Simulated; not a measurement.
Consider the redistribution: `BN([SiH3])[SiH3]` + `N=C(F)[SiH3]` → `FBN([SiH3])[SiH3]` + `N=C[SiH3]`.

Calculated with an electronic-structure code (gas phase, PBE0-D4/def2-TZVP geometries, no zero-point term in ΔE). CBS: MP2 limit from def2 TZ/QZ plus the TZ coupled-cluster correction, frozen cores. Functionals use def2-TZVPP. Each species was taken in one conformer, which may not be the lowest.

`BN([SiH3])[SiH3]`:

Cartesian coordinates in Å:
```
B 1.328 -0.524 -0.860
N 0.221 -0.083 -0.109
Si 0.294 0.142 1.626
Si -1.266 0.243 -0.985
H 2.372 -0.763 -0.323
H 1.209 -0.657 -2.050
H -0.715 -0.724 2.290
H 1.656 -0.208 2.092
H -0.018 1.555 1.965
H -1.749 -0.985 -1.663
H -1.054 1.314 -1.989
H -2.280 0.689 0.007
```

`N=C(F)[SiH3]`:

Cartesian coordinates in Å:
```
N -1.509 0.324 1.091
C -0.285 0.274 0.849
F 0.552 0.627 1.846
Si 0.656 -0.224 -0.724
H -2.051 0.041 0.280
H 1.537 -1.376 -0.417
H -0.364 -0.594 -1.736
H 1.465 0.928 -1.188
```

`FBN([SiH3])[SiH3]`:

Cartesian coordinates in Å:
```
F 1.582 -0.615 -1.944
B 1.241 -0.890 -0.678
N 0.197 -0.152 -0.087
Si -0.310 -0.446 1.562
Si -0.613 1.094 -1.028
H 1.844 -1.752 -0.111
H -1.746 -0.826 1.589
H -0.138 0.787 2.372
H 0.517 -1.541 2.121
H 0.340 2.152 -1.438
H -1.647 1.677 -0.134
H -1.267 0.512 -2.224
```

`N=C[SiH3]`:

```xyz
8

N    -0.282    1.183    1.205
C    -0.358    0.702    0.033
Si    0.417   -0.979   -0.340
H    -0.742    2.095    1.267
H    -0.866    1.237   -0.786
H     1.430   -0.816   -1.418
H    -0.640   -1.897   -0.845
H     1.042   -1.526    0.886
```

```csv
level,ΔE (kJ/mol)
LDA (SPW92),-153.4
BLYP-D4,-158.9
r2SCAN-D4,-162.1
ωB97X-V,-162.6
ωB97M-V,-166.3
PBE,-154.9
CCSD(T)/def2-TZVPP,-173.0
CCSD/CBS(def2),-176.1
```

(1) What does CCSD(T)/CBS give? (Best estimate.)

Largest T1 diagnostic among the species: 0.014.

Answers

(1) The program gave: -173.5 kJ/mol. The listed levels differ from it by 20.1, 14.6, 11.4, 10.9, 7.2, 18.6, 0.5, -2.6 kJ/mol.

From PBE to PBE0 (25 % exact exchange), in def2-TZVPP and without D4, ΔE moves by −7.7 kJ/mol. At CCSD(T), def2-SVP lies −7.2 kJ/mol from the extrapolated value and def2-TZVPP +0.5 kJ/mol. Leaving LDA and LC-ωPBE aside and taking each functional with its dispersion term where it has one, the values, not all of them listed here, spread over 19.3 kJ/mol, from BHLYP-D4 to revPBE-D4.

CCSD(T)/CBS has its own doubt, a few kJ/mol and more with outer-core shells, so smaller differences from it don't rank the levels.

Wall times of runs on species here (8 to 12 atoms): revPBE-D4/def2-TZVPP single point (4 runs), 1.2 to 3.1 s each; PBE-D4/def2-TZVPP single point (4 runs), 1.6 to 3.8 s each; PBE0-D4/def2-TZVPP single point (4 runs), 1.8 to 4.5 s each; wB97X-V/def2-TZVPP single point (4 runs), 5.5 to 13 s each; wB97M-V/def2-TZVPP single point (4 runs), 7 to 18 s each; PBE0-D4/def2-TZVP vibrational analysis (4 runs), 52 s to 3.5 min each. They ran on 2 to 4 threads of Arm Neoverse N1 or Arm Neoverse V2 (where recorded). Some hosts were shared, and the program was a development build.
